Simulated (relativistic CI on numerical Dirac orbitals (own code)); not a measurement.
# Judd-Ofelt analysis for Md⁶⁺

These numbers are calculated, not measured: Dirac-Coulomb-Breit CI, KLI orbitals optimised for each configuration, a model potential for QED, valence Slater integrals scaled by 0.85 (own radial code, finite nucleus).

Configuration 5f⁹ alone, in intermediate coupling. Take Ω₂ = 7.99, Ω₄ = 4.46, Ω₆ = 3.28 (10⁻²⁰ cm²) and refractive index n = 1.61 as given. A_ED = 64π⁴e²ν³ n(n² + 2)²/[27h(2J + 1)] Σ Ω_λ |U^λ|², in Gaussian units with ν in cm⁻¹, and A_MD is n³ times the free-ion magnetic-dipole rate; a dash marks a rate that is forbidden or under 2 % of the level's free-ion decay.

Emitting level ⁴D°3/2 at 16272 cm⁻¹ (radiative decay alone: multiphonon quenching in a host is left out, and the level can lie too high or too low):

```
     To  ν (cm⁻¹)  U² squared  U⁴ squared  U⁶ squared  Free-ion A(M1) (s⁻¹)
⁶H°15/2     16272      0.0000      0.0000      0.0314                     -
 ⁴F°9/2      7280      0.0000      0.2353      0.0453                     -
⁴G°11/2      6374      0.0000      0.1082      0.0299                     -
⁶H°13/2      3165      0.0000      0.0000      0.1513                     -
```

Question: Give the rates, branching ratios and the radiative lifetime.

Answer: The rates are:

```json
{"To": "⁶H°15/2", "λ (nm)": "615", "A_ED (s⁻¹)": "303", "A_MD (s⁻¹)": "0", "β (%)": "41.4"}
{"To": "⁴F°9/2", "λ (nm)": "1374", "A_ED (s⁻¹)": "315", "A_MD (s⁻¹)": "0", "β (%)": "43.1"}
{"To": "⁴G°11/2", "λ (nm)": "1569", "A_ED (s⁻¹)": "103", "A_MD (s⁻¹)": "0", "β (%)": "14.0"}
{"To": "⁶H°13/2", "λ (nm)": "3159", "A_ED (s⁻¹)": "10.7", "A_MD (s⁻¹)": "0", "β (%)": "1.5"}
```

τ_rad = 1.37e-03 s. Computed level positions enter as ν³, so measured ones would change the rates. For the strongest line (1374 nm) and an assumed effective width Δλ = 57 nm (300 cm⁻¹), the Füchtbauer-Ladenburg formula σ = λ⁴A/(8πcn²Δλ) gives a peak emission cross-section of 1 × 10⁻²⁰ cm².

The calculation behind this took 0.17 s on one thread (processor not recorded).
